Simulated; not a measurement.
Program: an electronic-structure code.

Input:

```yaml
crystal:
  periodic: [false, false, false]
  atoms:
    - { symbol: B, position_ang: [-0.28274, -0.284708, -0.042839] }
    - { symbol: F, position_ang: [-0.549846, -0.679506, 1.224464] }
    - { symbol: F, position_ang: [0.981885, 0.119937, -0.309776] }
    - { symbol: "N", position_ang: [-1.236177, -0.4089, -1.06005] }
    - { symbol: H, position_ang: [-2.190153, -0.706525, -0.877952] }
    - { symbol: H, position_ang: [-1.054427, -0.113928, -2.014901] }
    - { symbol: O, position_ang: [-0.612658, 2.256773, 0.931808] }
    - { symbol: H, position_ang: [-0.699, 1.93235, 1.844736] }
    - { symbol: H, position_ang: [0.339515, 2.425605, 0.826311] }
basis:
  gaussian: { orbitals: def2-SVPD }
hamiltonian:
  xc: pbe
  dispersion: d4
neb:
  order_check: false
  images: 5
  f_tol: 0.05
  max_iterations: 6
  final_atoms:
    - { symbol: B, position_ang: [-0.48371671, 0.05908504, -0.31128714] }
    - { symbol: F, position_ang: [1.00021844, 1.74564201, 2.66492439] }
    - { symbol: F, position_ang: [0.59828973, -0.74207933, -0.22779075] }
    - { symbol: "N", position_ang: [-1.43701421, -0.15020267, -1.32632558] }
    - { symbol: H, position_ang: [-1.32461392, -0.8991404, -2.0048312] }
    - { symbol: H, position_ang: [-2.27790817, 0.40367678, -1.45981539] }
    - { symbol: O, position_ang: [-0.55427426, 1.0533105, 0.65464221] }
    - { symbol: H, position_ang: [-1.32190855, 1.64418473, 0.61186245] }
  initial_path: idpp
```

Run as:

```bash
$ dft run input.yaml --threads 4 --pin off --max-ram 5120MiB --backend cpu --events-out ev --progress --plain --runs-dir out
```

**Question.** Does this input run?

**Answer.** The program refused the input.

```
Error: invalid value for `neb.final_atoms`: lists 8 atoms but crystal.atoms has 9 — the final endpoint must contain the same atoms in the same order
```

The PBE-D4/def2-SVPD path search behind this (9 atoms in its input) lasted 0.03 s of wall time on 4 threads of Arm Neoverse V1. The host was shared with other jobs. The program was a development build.
